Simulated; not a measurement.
Ts I, 117 electrons, occupied as [Rn] 5f14 6d10 7s2 7p5 (a chosen configuration; the ground configuration is not known). All-electron calculation, Dirac Kohn-Sham, PBE, spin-unpolarised, spherical densities, point nucleus; open shells fill j = l - 1/2 first. Program: a radial shooting solver on a logarithmic mesh with Libxc functionals.

Normalised radial functions P(r) = r R(r) (large component), r in bohr:

r            6p3/2    7s1/2
0.0004298   0.0009   0.0576
0.0006946   0.0022   0.0703
0.001122    0.0050   0.0830
0.001829    0.0116   0.0925
0.002955    0.0257   0.0921
0.004776    0.0546   0.0717
0.007718    0.1079   0.0199
0.01247     0.1876  -0.0611
0.02032     0.2569  -0.1266
0.03284     0.1928  -0.0730
0.05307    -0.1125   0.1173
0.08576    -0.3446   0.1345
0.1386      0.1291  -0.1948
0.224       0.4048  -0.0280
0.3649     -0.5616   0.3002
0.5897     -0.0205  -0.3973
0.9529      1.1650  -0.0121
1.54        0.6266   0.8620
2.489       0.0794   0.5527
4.054       0.0017   0.0996
6.552       0.0000   0.0043
10.59       0.0000   0.0000

6p3/2: eigenvalue -88.094 eV, 4 radial nodes at r = 0.0459, 0.127, 0.281, 0.593 bohr, <r> = 1.08 bohr, 90 % of the charge inside 1.53 bohr. 7s1/2: eigenvalue -24.132 eV, 6 radial nodes at r = 0.00879, 0.0402, 0.106, 0.229, 0.461, 0.958 bohr, <r> = 1.87 bohr, 90 % of the charge inside 2.68 bohr.

The calculation behind this took 0.23 s (wall time) on one thread (processor not recorded).
